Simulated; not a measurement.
Consider the ligand exchange at the As–C bond: `C[SiH2]C[AsH2]` + NH₃ → `N[AsH2]` + `C[SiH2]C`.

Isolated molecules relaxed with PBE0-D4/def2-TZVP; ΔE leaves out vibrations. CBS: MP2 limit from def2 TZ/QZ plus the TZ coupled-cluster correction, frozen cores. This one scheme is used for every species. DFT in def2-TZVPP. B3LYP here is the variant with VWN-RPA as its local correlation; programs differ in this. For As outer-core shells are correlated without core-valence functions, which leaves a few kJ/mol of doubt a bond. Scalar relativity is left out up to krypton. Each species was taken in one conformer, which may not be the lowest.

```csv
level,ΔE (eV)
PBE-D4,0.12
B3LYP-D4,0.09
```

Task: What does CCSD(T)/CBS give? (Estimate.)

Result: The calculation gave: +0.16 eV. The listed levels differ from it by -0.04, -0.07 eV.

Largest T1 diagnostic among the species: 0.011.

The D4 term adds +0.10 eV with B3LYP and +0.06 eV with PBE0; it sums over pairs of atoms, weighted by their polarisabilities, and B3LYP, whose exchange is more repulsive, gets the larger term. In def2-TZVPP, CCSD(T) changes the Hartree–Fock value by +0.19 eV (the triples alone add +0.02 eV) and MP2 changes it by +0.22 eV.

CCSD(T)/CBS has its own doubt, a few kJ/mol and more with outer-core shells, so smaller differences from it don't rank the levels.

Wall-clock times of runs on species here (4 to 13 atoms): PBE0-D4/def2-TZVPP single point (4 runs), 0.46 to 3.4 s each on 2 to 4 threads; PBE0-D4/def2-TZVP vibrational analysis (3 runs), 7.5 to 87 s each on 2 threads. They ran on various AMD EPYC, Arm Neoverse and Intel Xeon processors (where recorded). Some hosts were shared, and the program was a development build.
